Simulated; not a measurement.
Trial structure: Dimethyl telluride, multiplicity 5.

```xyz
9

C      1.5755    -0.0869     0.0454
Te     0.0723     0.6875    -1.2856
C     -1.6159     0.1051    -0.0606
H      2.0529    -0.9523    -0.4008
H      2.3786     0.6325     0.1822
H      1.1282    -0.3648     0.9962
H     -1.2270    -0.5660     0.7720
H     -2.3149    -0.4228    -0.6289
H     -2.0497     0.9677     0.3801
```
Charge 0, spin multiplicity 5.

Question: Where does a relaxation with PBE0/def2-TZVP with def2 ECPs, unrestricted take it?

Answer: After 59 energy evaluations the energy has fallen by 389.1 kJ/mol and it ends as a complex of CH3 + CH3 + Te (closest contact C3···H6 2.9 Å). Against the intended bonding: No longer counted as bonds: C1–Te2 (2.15 → 4.80 Å), Te2–C3 (2.17 → 4.65 Å). The end point (C1, close to Cs): very flat minimum (lowest mode 17 cm⁻¹; its symmetry is not resolved).

Final geometry:
```xyz
9

C      1.9834    -0.3125     0.4845
Te     0.0097     1.4064    -3.5445
C     -1.9804    -0.0377     0.3975
H      2.4491    -1.2320     0.1608
H      2.5979     0.5149     0.8086
H      0.9053    -0.2276     0.5025
H     -2.1197    -1.0918     0.5898
H     -1.7566     0.3066    -0.6027
H     -2.0888     0.6737     1.2036
```

At this level the state lies 483.9 kJ/mol above the end found at multiplicity 1. At the end point <S²> = 6.01. Spin–orbit coupling is left out, which matters for heavy atoms. Which piece holds the spin is not read from the run. Distances between the pieces and their soft modes are only loosely converged. Bonds are judged by distance (1.2 times the sum of covalent radii, 1.32 for bridging hydrogen, 1.5 where pieces are held stiffly; atoms across a flat four-ring of two O, N, S or halogen bridges, and doubly bridged s-block atoms, are not joined).
